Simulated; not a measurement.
The numbers below are computed, except where a source is named.
Neutral moscovium, configuration [Rn] 5f14 6d9 7s2 7p3 6f1 (a chosen configuration; the ground configuration is not known). Level of theory: Dirac Kohn-Sham, RPBE, spin-unpolarised, spherical densities, point nucleus; open shells are shared between the two j in proportion to 2j + 1 (a radial shooting solver on a logarithmic mesh with Libxc functionals).

Normalised radial functions P(r) = r R(r) (large component), r in bohr:

```
   r/bohr * 7p1/2 (the largest magnitude, 0.757, reaches the edge; | marks zero)
 0.000919                             |*
 0.001105                             |*
 0.001328                             |*
 0.001596                             |*
 0.001918                             |*
 0.002306                             |*
 0.002794                             | *
 0.003359                             | *
 0.004037                             | *
 0.004853                             | *
 0.005833                             |  *
 0.007011                             |  *
 0.008496                             |  *
  0.01021                             |  *
  0.01227                             |   *
  0.01475                             |   *
  0.01774                             |  *
  0.02132                             |  *
  0.02562                             | *
  0.03105                             |*
  0.03732                            *|
  0.04486                          *  |
  0.05392                         *   |
  0.06481                        *    |
  0.07791                         *   |
   0.0944                           * |
   0.1135                             | *
   0.1364                             |    *
   0.1639                             |      *
   0.1971                             |    *
   0.2369                             *
    0.287                       *     |
    0.345                    *        |
   0.4147                      *      |
   0.4985                             |*
   0.5992                             |        *
   0.7202                             |             *
   0.8727                             |          *
    1.049                             | *
    1.261                   *         |
    1.516        *                    |
    1.822  *                          |
     2.19  *                          |
    2.632      *                      |
    3.189             *               |
    3.834                   *         |
    4.608                        *    |
    5.539                           * |
    6.658                            *|
    8.003                             *
    9.697                             *
    11.66                             *
    14.01                             *
    16.84                             *
    20.24                             *
    24.33                             *
    29.48                             *
    35.44                             *
     42.6                             *
     51.2                             *
```

7p1/2: eigenvalue -15.480 eV, 5 radial nodes at r = 0.0333, 0.103, 0.235, 0.491, 1.08 bohr, <r> = 2.32 bohr, 90 % of the charge inside 3.37 bohr.

The run behind this took 0.33 s (wall time) on one thread (processor not recorded).
